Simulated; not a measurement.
Cu2+, 27 electrons, occupied as [Ar] 3d9.

Method: scalar-relativistic Kohn-Sham, BLYP, spin-unpolarised, spherical densities, finite nucleus; Fermi nuclear charge, rms radius 3.8823 fm; computed with a radial shooting solver on a logarithmic mesh with Libxc functionals.

Energy parts (hartree):
total: -1654.11193
kinetic: 1678.83192
electron-nucleus: -3957.44997
Hartree: 691.72365
exchange-correlation: -67.21753

Orbitals (lengths in bohr, moments of r in powers of bohr; <r^-3> diverges for s and p1/2):
orbital  occ.  eigenvalue (hartree)     <r^2>  <r^-3>      <r>
1s          2             -326.3145  0.003656       -  0.05213
2s          2             -40.00173   0.06529       -   0.2352
2p          6             -34.66320   0.05227   706.5   0.2064
3s          2              -5.14952    0.5825       -   0.7099
3p          6              -3.58470    0.6555   90.64   0.7448
3d          9              -1.08988     1.124   8.326   0.9247

The highest occupied level is 3d at -29.657 eV. Summed over all electrons, <r^2> = 15.67 bohr^2, which gives a Langevin (diamagnetic) susceptibility term of -12.4 x 10^-6 cm^3/mol. The electron density at the nucleus is 2.241e+04 e/bohr^3 (large components only).

Timing: the calculation behind this took 0.12 s of wall time on one thread (processor not recorded).
